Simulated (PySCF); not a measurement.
# Substituent effects on chemical shifts

Parent skeleton `[SiH3:1][CH2:2][SiH2:3][CH2:4][SiH3:5]`; one hydrogen on atom 1 is replaced by X. Hydrogens on one atom are averaged.

- PBE0/pcSseg-1 with gauge-including orbitals
- coordinates at the GFN2-xTB level
- code: PySCF 2.14
- in vacuum, rapidly exchanging positions averaged, no relativistic terms, one conformer

References, each an isolated molecule treated in the same way: TMS for 29Si, 13C, 1H.

Parent (X = H): Si1 -75.4, C2 -11.4, Si3 -38.7, C4 -11.4, Si5 -75.4, H(Si1) 3.97, H(C2) -0.15, H(Si3) 4.36, H(C4) -0.15 ppm. Effects are Δδ = δ(X) − δ(H), positive for deshielding.

(1) Give Δδ (ppm) for X = ethynyl, isopropenyl, CHO, Cl, iPr, N=CH2.

(2) Which position responds most, and to which substituents?

Answers

(1) 
```csv
X,SMILES,Si1,C2,Si3,C4,Si5,H(Si1),H(C2),H(Si3),H(C4)
ethynyl,C#C[SiH2]C[SiH2]C[SiH3],+6.9,+4.9,-2.5,-1.2,-1.2,+0.50,+0.35,+0.12,-0.11
isopropenyl,C=C(C)[SiH2]C[SiH2]C[SiH3],+37.2,+4.9,-2.5,+1.2,-0.6,+0.37,+0.13,+0.01,+0.02
CHO,O=C[SiH2]C[SiH2]C[SiH3],+17.2,-3.2,-0.8,-0.2,+0.5,+0.53,-0.03,+0.42,+0.05
Cl,[SiH3]C[SiH2]C[SiH2]Cl,+60.8,+12.4,-8.4,+0.2,+0.1,+1.17,+0.57,-0.10,+0.01
iPr,CC(C)[SiH2]C[SiH2]C[SiH3],+41.8,-3.0,-2.5,+1.2,-0.8,+0.10,-0.10,-0.03,+0.00
N=CH2,C=N[SiH2]C[SiH2]C[SiH3],+44.5,+7.8,-0.6,+1.4,-0.5,+1.30,+0.05,+0.12,+0.31
```

(2) Si1: from +6.9 ppm with ethynyl to +60.8 ppm with Cl.

Run times: 7 timed runs behind this (PBE0/pcSseg-1 NMR shielding; inputs of 17 to 26 atoms) took 38 to 68 s of wall time each (median 50 s), on one thread of Arm Neoverse N1 or Arm Neoverse V1. The hosts were shared with other jobs.
